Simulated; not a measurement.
Neutral xenon, 54 electrons, occupied as [Xe]. All-electron calculation, Dirac Kohn-Sham, LDA (Slater exchange, Perdew-Zunger correlation), spin-unpolarised, spherical densities, finite nucleus; Fermi nuclear charge, rms radius 4.7859 fm. Program: a radial shooting solver on a logarithmic mesh with Libxc functionals.

Normalised radial functions P(r) = r R(r) (large component), r in bohr:

```
   r/bohr * 4d3/2, o 5s1/2, + 5p1/2 (the largest magnitude, 1.17, reaches the edge; | marks zero, & curves that meet)
 0.001911                             &o
 0.002919                             &o
 0.004497                             & o
 0.006927                             & o
  0.01067                             *+ o
  0.01643                             *+ o
  0.02531                             |&+
  0.03868                            o| *+
  0.05958                         o   |   &
  0.09178                         o   | +      *
   0.1414                          +  |o            *
   0.2178                       +     |      o      *
   0.3327                            +|&
   0.5125          *        o         |       +
   0.7895  *                       o  |   +
    1.216            *     +          |              o
    1.873            +           *    |                  o
    2.862                 +          *|        o
    4.409                         +   * o
    6.791                            +&
```

4d3/2: eigenvalue -60.563 eV, 1 radial node at r = 0.341 bohr, <r> = 0.872 bohr, 90 % of the charge inside 1.33 bohr. 5s1/2: eigenvalue -19.956 eV, 4 radial nodes at r = 0.0331, 0.131, 0.349, 0.853 bohr, <r> = 1.86 bohr, 90 % of the charge inside 2.71 bohr. 5p1/2: eigenvalue -9.267 eV, 3 radial nodes at r = 0.113, 0.343, 0.901 bohr, <r> = 2.23 bohr, 90 % of the charge inside 3.35 bohr.

Timing: the calculation behind this took 0.12 s of wall time on one thread (processor not recorded).
